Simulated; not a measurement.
A made-up structure of CH$_{4}$BFSi, closed shell:

| atom | x (Å) | y (Å) | z (Å) |
| --- | --- | --- | --- |
| B1 | -1.4051 | 0.4968 | -0.0437 |
| C2 | 0.2083 | 0.7942 | -0.3986 |
| Si3 | 1.1862 | -0.7345 | 0.1842 |
| F4 | 2.9412 | -0.9832 | 0.0641 |
| H5 | -2.3791 | 1.3757 | -0.3240 |
| H6 | -1.7569 | -0.6660 | 0.5467 |
| H7 | 0.6582 | 1.7893 | -0.9239 |
| H8 | 0.5472 | -2.0724 | 0.8953 |

It is relaxed with PBE-D4/def2-SVP and then PBE0-D4/def2-TZVP. Atoms count as bonded within 1.22 times the sum of their covalent radii (H–H: 0.88 Å). The end point is not checked to be a true minimum.

**Question.** Does its bonding change? (Judge from chemistry; the calculation decides.)

**Answer.** Computed: No: no bond forms or breaks.

Where it ends: The first stage lowers the energy by 1.65 eV in 7 steps. It ends as CH₄BFSi ([BH2][CH][SiH][F]):
B1  (-1.255, 0.444, -0.039)
C2  (0.186, 0.709, -0.356)
Si3  (1.059, -0.656, 0.164)
F4  (2.626, -0.878, 0.058)
H5  (-2.124, 1.228, -0.289)
H6  (-1.569, -0.594, 0.488)
H7  (0.588, 1.597, -0.825)
H8  (0.488, -1.851, 0.799)
(Å)

Labels in which every atom is bracketed show which atoms are joined, not bond orders.

For scale, one of the runs: PBE0-D4/def2-TZVP relaxation, 154 basis functions, launched by `dft run in.yaml --threads 2 --pin off --events-out ev --progress --plain --max-ram 4352MiB`. Hardware: 2 CPU threads of an Intel Xeon Platinum 8259CL, shared host. Wall time about 50 s.
